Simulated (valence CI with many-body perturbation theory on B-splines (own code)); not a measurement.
## Missing levels of Lv⁴⁴⁺

Method: relativistic CI+MBPT: four valence electrons over a frozen Dirac-Fock core [Xe] 4f14, radial functions for each j: 7 s, 7 p, 8 d, 6 f, 4 g, 1 h, with the one-electron correlation potential Σ1, the two-electron term Σ2, the three-electron term Σ3, Breit, model QED; selected CI, second order for the rest, scaled by the run's own slope (own B-spline code, finite nucleus).

The last digits are not significant, and no measured levels were compared; by estimate large intervals hold to a few tenths of a per cent, small ones and those within an open d or f shell to about a per cent. Excitations out of the core, of the other parity, are not computed and may begin above about 143 eV (a cautious bound); beyond it only levels of the ground parity were kept, without lifetimes. The start configuration was taken from a lighter ion of the sequence.

| Level | E (cm⁻¹) |
| --- | --- |
| (5d3/2^4) J=0 | 0 |
| (5d3/2^3 5d5/2) J=1 | 375920 |
| (5d3/2^3 5d5/2) J=4 | ? |
| (5d3/2^3 5d5/2) J=2 | 421230 |
| (5d3/2^3 5d5/2) J=3 | 429210 |
| (5d3/2^2 5d5/2^2) J=2 [a] | 775040 |
| (5d3/2^2 5d5/2^2) J=0 [a] | 777290 |
| (5d3/2^2 5d5/2^2) J=4 [a] | 788210 |
| (5d3/2^2 5d5/2^2) J=3 [a] | 791240 |
| (5d3/2^2 5d5/2^2) J=5 | 803910 |
| (5d3/2^2 5d5/2^2) J=6 | ? |
| (5d3/2^2 5d5/2^2) J=1 | ? |
| (5d3/2^2 5d5/2^2) J=3 [b] | 823300 |
| (5d3/2^2 5d5/2^2) J=4 [b] | 829210 |
| (5d3/2^2 5d5/2^2) J=2 [b] | 831770 |
| (5d3/2^2 5d5/2^2) J=2 [c] | ? |
| (5d3/2^2 5d5/2^2) J=4 [c] | 879740 |
| (5d3/2^2 5d5/2^2) J=2 [d] | ? |
| (5d3/2^2 5d5/2^2) J=0 [b] | ? |
| (5d3/2 5d5/2^3) J=4 [a] | 1189500 |

Levels are named by their leading jj configuration (3d3/2^4 stands for four electrons in 3d with j = 3/2), which in mixed levels can hold well under half, so a name can repeat and another be missing. Letters in brackets count levels of one name in rising energy.

The levels stand in rising order. What does the calculation give for the missing energies?

(5d3/2^3 5d5/2) J=4 412620; (5d3/2^2 5d5/2^2) J=6 815030; (5d3/2^2 5d5/2^2) J=1 816400; (5d3/2^2 5d5/2^2) J=2 [c] 866260; (5d3/2^2 5d5/2^2) J=2 [d] 915890; (5d3/2^2 5d5/2^2) J=0 [b] 964030.

Time and hardware: the calculation behind this took 72 s (wall time) on one thread of Intel Xeon at 2.3 GHz. The host was shared with other jobs.
